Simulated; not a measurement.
Cost and result for the atomization energy of `CO[Si](C)(O)Br` (13 atoms, 12 bonds).

Cartesian coordinates in Å:
```
C 0.644 -1.490 1.247
O 0.849 -0.850 0.008
Si -0.187 0.139 -0.766
C -0.440 1.767 0.058
O 0.388 0.406 -2.262
Br -2.154 -0.932 -0.879
H 1.496 -2.144 1.433
H -0.270 -2.091 1.235
H 0.578 -0.763 2.063
H -1.158 2.370 -0.501
H -0.822 1.634 1.072
H 0.508 2.309 0.108
H 0.569 -0.355 -2.816
```

Total charge 0; spin multiplicity 1. Correlated methods include outer-core shells of Br, which these sets cover unevenly. Scalar relativity is left out up to krypton. Geometry: relaxed with PBE0-D4/def2-TZVP. It is one conformer, not always the lowest. Program: an electronic-structure code. All runs use 2 threads of an AMD EPYC 7R13 on a shared host and a share of an NVIDIA H100 80 GB. Times are those of one run each, without the atoms' runs, and a repeat can differ threefold. Electronic energies, without spin–orbit coupling; frozen cores. CCSD(T)/CBS adds CCSD(T) − MP2 in def2-TZVPP to the MP2 limit, and its time is that of the two runs behind it. T1 = 0.010. With those shells the extrapolation isn't a true limit. B3LYP takes the VWN-RPA correlation (the form of Gaussian; ORCA's B3LYP/G).

CCSD(T)/CBS is a level of theory with its own doubt, some kJ/mol a heavy atom from the limit and from the frozen cores, so smaller differences don't rank the functionals.

```csv
level,functions,wall time,atomization (kJ/mol),difference from CCSD(T)/CBS,per bond
B2PLYP/def2-TZVPP,312,3.9 s,4965.9,-82.6,-6.9
ωB97X-V/def2-TZVPP,312,4.8 s,5035.1,-13.4,-1.1
PBE0-D4/def2-TZVPP,312,5.5 s,5014.7,-33.8,-2.8
r2SCAN-D4/def2-TZVPP (with forces),312,5.5 s,5043.9,-4.6,-0.4
ωB97M-V/def2-TZVPP (with forces),312,6 s,5039.2,-9.3,-0.8
B3LYP-D4/def2-TZVPP (with forces),312,7 s,5008.4,-40.1,-3.3
PBE-D4/def2-TZVPP (with forces),312,7.5 s,5095.9,47.4,4.0
MP2/def2-QZVPP,597,9.5 s,5092.8,44.3,3.7
CCSD(T)/def2-TZVPP,312,11 s,4906.1,-142.4,-11.9
CCSD(T)/CBS(def2),–,20 s,5048.5,0.0,0.0
```

The D4 term adds +52.3 kJ/mol with B3LYP and +27.8 kJ/mol with PBE0; it sums over pairs of atoms, weighted by their polarisabilities, and B3LYP, whose exchange is more repulsive, gets the larger term. From PBE to PBE0 (25 % exact exchange), in def2-TZVPP and without D4, the atomization energy moves by −76.5 kJ/mol: exact exchange takes away binding that semilocal exchange gives to molecules. In def2-TZVPP, CCSD(T) changes the Hartree–Fock value by +1216.7 kJ/mol (the triples alone add +71.0 kJ/mol) and MP2 changes it by +1319.1 kJ/mol; breaking electron pairs costs correlation energy, which Hartree–Fock lacks.
